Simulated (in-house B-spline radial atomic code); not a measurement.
Successive ionisation energies of americium; each step leads to the configuration of the next row (after the last: [Ar] 3d6). NIST's values go from ground level to ground level; the uncertainty of those that are theory runs from under 0.1 % in few-electron ions to several per cent in heavy many-electron ones. Computed with an all-electron radial atomic-structure program (B-spline basis): non-relativistic Hartree-Fock, average of the configuration, point nuclei.

This level leaves out relativity, spin-orbit splitting included, which matters for heavy ions.

```
  ion  configuration  ionisation energy (eV)  tabulated value (eV)    tabulated kind  computed minus tabulated (eV)  highest orbital  largest mean radius (bohr)
Am65+  [Ar] 3d10 4s2                  4436.8                  4960  tabulated theory                           -523               4s                     0.30633
Am66+  [Ar] 3d10 4s1                  4516.1                  5050  tabulated theory                           -534               4s                     0.30518
Am67+      [Ar] 3d10                       ?                     ?  tabulated theory                              ?                ?                           ?
Am68+       [Ar] 3d9                  8254.4                  8210  tabulated theory                             44               3d                     0.15988
Am69+       [Ar] 3d8                       ?                     ?  tabulated theory                              ?                ?                           ?
Am70+       [Ar] 3d7                  8610.1                  8590  tabulated theory                             20               3d                     0.15866
```

(1) Fill in the row of Am67+.

(2) Fill in the row of Am69+.

(3) Where is the largest jump?

## Answers

(1) ionisation energy (eV): 8078.7; tabulated value (eV): 8040; computed minus tabulated (eV): 39; highest orbital: 3d; largest mean radius (bohr): 0.16049.

(2) ionisation energy (eV): 8431.5; tabulated value (eV): 8390; computed minus tabulated (eV): 42; highest orbital: 3d; largest mean radius (bohr): 0.15927.

(3) From Am66+ to Am67+, by a factor of 1.79 (4516.1 to 8078.7 eV); the highest orbital goes from 4s to 3d.

Time and hardware: 7 timed runs behind this needed 0.03 to 0.06 s of wall time each (median 0.05 s), on one thread (processor not recorded).
